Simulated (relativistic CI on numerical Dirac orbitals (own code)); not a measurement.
# Energy levels of Ra⁶⁰⁺

Computed by Dirac-Coulomb-Breit CI, KLI orbitals optimised for each configuration, model QED, unscaled Slater integrals (own radial code, finite nucleus).

Configurations in the expansion (outside the closed core [Ne]): 3s2 3p6 3d10, 3s2 3p6 3d9 4s, 3s2 3p6 3d9 4p, 3s2 3p6 3d9 4d, 3s2 3p5 3d10 4s, 3s2 3p6 3d9 4f, 3s2 3p5 3d10 4p, 3s2 3p6 3d8 4s2, 3s2 3p5 3d10 4d, 3s2 3p6 3d8 4s 4p, 3s 3p6 3d10 4s, 3s2 3p6 3d9 5s, 3s2 3p5 3d10 4f, 3s2 3p6 3d8 4p2, 3s2 3p6 3d8 4s 4d, 3s2 3p6 3d9 5p, 3s2 3p5 3d9 4s2, 3s 3p6 3d10 4p, 3s2 3p6 3d8 4p 4d, 3s2 3p6 3d9 5d, 3s2 3p6 3d9 5f, 3s2 3p5 3d9 4s 4p, 3s2 3p6 3d9 5g, 3s2 3p6 3d8 4d2, 3s 3p6 3d10 4d, 3s2 3p5 3d9 4p2, 3s2 3p5 3d9 4s 4d, 3s 3p6 3d9 4s2, 3s2 3p4 3d10 4s2, 3s 3p6 3d10 4f, 3s2 3p5 3d10 5s, 3s2 3p6 3d9 6s, 3s2 3p5 3d9 4p 4d, 3s2 3p6 3d9 6p, 3s2 3p5 3d10 5p, 3s2 3p6 3d9 6d. Levels of other configurations are missing.

| No. | Configuration | Term | J | E (Ry) | % | Next component (%) | Landé g |
| --- | --- | --- | --- | --- | --- | --- | --- |
| 41 | 3s2 3p6 3d9 4f | 3P° | 1 | 239.877 | 70 | 30 3D° | 1.188 |
| 42 | 3s2 3p6 3d9 4f | 3H° | 5 | 240.211 | 52 | 44 1H° | 1.013 |
| 43 | 3s2 3p6 3d9 4f | 3D° | 2 | 240.365 | 56 | 24 3F° | 1.087 |
| 44 | 3s2 3p6 3d9 4f | 3F° | 3 | 240.652 | 55 | 19 3D° | 1.058 |
| 45 | 3s2 3p6 3d9 4f | 3G° | 4 | 240.735 | 51 | 25 1G° | 1.022 |
| 46 | 3s2 3p6 3d9 4f | 3H° | 6 | 241.233 | 100 |  | 1.156 |
| 47 | 3s2 3p6 3d9 4f | 1D° | 2 | 241.376 | 56 | 27 3P° | 1.079 |
| 48 | 3s2 3p6 3d9 4f | 3F° | 4 | 241.809 | 64 | 33 1G° | 1.146 |
| 49 | 3s2 3p6 3d9 4f | 3G° | 5 | 241.957 | 83 | 16 1H° | 1.156 |
| 50 | 3s2 3p6 3d9 4f | 1F° | 3 | 242.016 | 49 | 42 3D° | 1.110 |
| 51 | 3s2 3p6 3d9 4f | 3D° | 1 | 243.672 | 44 | 36 1P° | 0.880 |
| 52 | 3s2 3p6 3d9 4f | 3H° | 4 | 251.443 | 85 | 13 1G° | 0.822 |
| 53 | 3s2 3p6 3d9 4f | 3F° | 2 | 251.672 | 47 | 39 1D° | 0.900 |
| 54 | 3s2 3p6 3d9 4f | 3G° | 3 | 252.168 | 71 | 24 1F° | 0.822 |
| 55 | 3s2 3p6 3d9 4f | 3P° | 2 | 252.479 | 43 | 41 3D° | 1.239 |
| 56 | 3s2 3p6 3d9 4f | 3H° | 5 | 252.750 | 46 | 41 1H° | 1.031 |
| 57 | 3s2 3p6 3d9 4f | 3F° | 3 | 253.066 | 41 | 37 3D° | 1.138 |
| 58 | 3s2 3p6 3d9 4f | 3G° | 4 | 253.193 | 46 | 29 1G° | 1.068 |
| 59 | 3s2 3p6 3d9 4f | 1P° | 1 | 253.871 | 63 | 26 3D° | 0.926 |
| 60 | 3s2 3p5 3d10 4p | 3D | 3 | 254.542 | 100 |  | 1.321 |
| 61 | 3s2 3p5 3d10 4p | 1P | 1 | 254.559 | 56 | 36 3S | 1.311 |
| 62 | 3s2 3p5 3d10 4p | 3P | 2 | 255.037 | 67 | 33 1D | 1.322 |
| 63 | 3s2 3p5 3d10 4p | 1S | 0 | 256.895 | 62 | 37 3P |  |
| 64 | 3s2 3p5 3d10 4d | 3P° | 0 | 268.408 | 99 |  |  |
| 65 | 3s2 3p5 3d10 4d | 3P° | 1 | 268.830 | 60 | 36 3D° | 1.109 |
| 66 | 3s2 3p5 3d10 4d | 3F° | 3 | 268.899 | 53 | 41 1F° | 1.051 |
| 67 | 3s2 3p5 3d10 4d | 3D° | 2 | 269.213 | 54 | 18 3F° | 1.063 |
| 68 | 3s2 3p5 3d10 4d | 3F° | 4 | 272.759 | 100 |  | 1.239 |
| 69 | 3s2 3p5 3d10 4d | 1D° | 2 | 272.967 | 48 | 41 3P° | 1.195 |
| 70 | 3s2 3p5 3d10 4d | 1P° | 1 | 272.971 | 63 | 23 3P° | 1.049 |

Energies count from the lowest computed level; ° marks odd parity.

The mean weight of the leading LS term, summed over parents, in these 30 levels is 63 %, and that of the leading jj configuration (from the same eigenvectors) 98 %, so jj coupling describes them better and the LS labels are nominal.

At this charge energies of transitions that change n are usually good to better than 1 %, and those within a shell (Δn = 0) to a few per cent.

LS names give the leading component of a level, which can be under half, so a name can repeat, a term be missing and a line seem to break the LS rules.

Timing: the calculation behind this took 4.6 s on one thread (processor not recorded).
